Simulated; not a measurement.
At3+, 82 electrons, occupied as [Hg] 6p2 (the NIST ground configuration). Calculated with a radial shooting solver on a logarithmic mesh with Libxc functionals: Dirac Kohn-Sham, PBE, spin-unpolarised, spherical densities, point nucleus; open shells fill j = l - 1/2 first.

Radial electron density D(r) = 4 pi r^2 rho(r):

| r (bohr) | D(r) (e/bohr) |
|---|---|
| 0.002271 | 44.71 |
| 0.003078 | 62.73 |
| 0.004138 | 83.30 |
| 0.005608 | 104.7 |
| 0.00754 | 120.8 |
| 0.01022 | 126.9 |
| 0.01374 | 121.3 |
| 0.01847 | 112.6 |
| 0.02503 | 117.3 |
| 0.03366 | 141.2 |
| 0.04562 | 161.0 |
| 0.06133 | 147.5 |
| 0.08312 | 128.3 |
| 0.1117 | 145.8 |
| 0.1502 | 145.6 |
| 0.2036 | 98.41 |
| 0.2738 | 95.68 |
| 0.371 | 100.7 |
| 0.4988 | 57.94 |
| 0.676 | 32.41 |
| 0.9089 | 25.42 |
| 1.222 | 14.33 |
| 1.656 | 6.420 |
| 2.227 | 2.636 |
| 3.018 | 0.6361 |
| 4.057 | 0.06891 |
| 5.499 | 0.002068 |

D(r) has 4 maxima, at r = 0.0101, 0.0471, 0.131, 0.332 bohr, and minima at 0.0202, 0.0838, 0.237 bohr, inside which lie 2.04, 11.03, 30.16 electrons.

The calculation behind this needed 0.15 s (wall time) on one thread (processor not recorded).
